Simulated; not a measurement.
Species: Lr. Configuration: [Rn] 5f13 6d1 7s2 7p1 (not the ground configuration).

Method: Dirac Kohn-Sham, PBEsol, spin-unpolarised, spherical densities, finite nucleus; open shells fill j = l - 1/2 first; Fermi nuclear charge, rms radius 5.95 fm (estimated from 0.836 A^(1/3) + 0.57 fm); computed with a radial shooting solver on a logarithmic mesh with Libxc functionals.

Energy parts (eV):
| part | energy |
|---|---|
| total | -1026342.51 |
| kinetic | 1350555.64 |
| electron-nucleus | -2736544.11 |
| Hartree | 375569.63 |
| exchange-correlation | -15923.67 |

Orbitals (lengths in bohr, moments of r in powers of bohr):
orbital  occ.  eigenvalue (eV)      <r^2>      <r>
1s1/2       2        -153211.7  0.0001872  0.01144
2s1/2       2        -29937.35   0.002701  0.04706
2p1/2       2        -29042.48   0.001800  0.03733
2p3/2       4        -22216.03   0.002953  0.04918
3s1/2       2        -7823.475    0.01761   0.1234
3p1/2       2        -7399.875    0.01557   0.1149
3p3/2       4        -5781.426    0.02157   0.1361
3d3/2       4        -5115.243    0.01595   0.1165
3d5/2       6        -4811.802    0.01750   0.1225
4s1/2       2        -2123.276    0.07989   0.2657
4p1/2       2        -1923.022    0.07838   0.2620
4p3/2       4        -1477.765     0.1036   0.3019
4d3/2       4        -1162.523     0.1001   0.2947
4d5/2       6        -1084.930     0.1076   0.3059
4f5/2       6        -669.4470    0.09572   0.2873
4f7/2       8        -647.5114    0.09913   0.2926
5s1/2       2        -502.5267     0.3213   0.5358
5p1/2       2        -417.8397     0.3396   0.5496
5p3/2       4        -299.1442     0.4491   0.6324
5d3/2       4        -175.2742     0.5335   0.6854
5d5/2       6        -157.8491     0.5773   0.7130
6s1/2       2         -76.1324      1.517    1.165
6p1/2       2         -49.8269      1.852    1.283
6p3/2       4         -30.4558      2.720    1.553
5f5/2       6         -19.7815      1.090   0.9513
5f7/2       7         -17.0140      1.165   0.9814
7s1/2       2          -6.6598      11.82    3.232
6d3/2       1          -4.1247      7.532    2.504
6d5/2       0          -3.1445      9.110    2.744
7p1/2       1          -2.6152      20.60    4.230
7p3/2       0          -1.4139      33.35    5.363

The highest occupied level is 7p1/2 at -2.615 eV. The configuration is held as typed, so some empty levels lie below it. The electron density at the nucleus is 1.572e+07 e/bohr^3. Summed over all electrons, <r^2> = 96.29 bohr^2, which gives a Langevin (diamagnetic) susceptibility term of -76.3 x 10^-6 cm^3/mol.

Time and hardware: the calculation behind this took 0.25 s of wall time on one thread (processor not recorded).
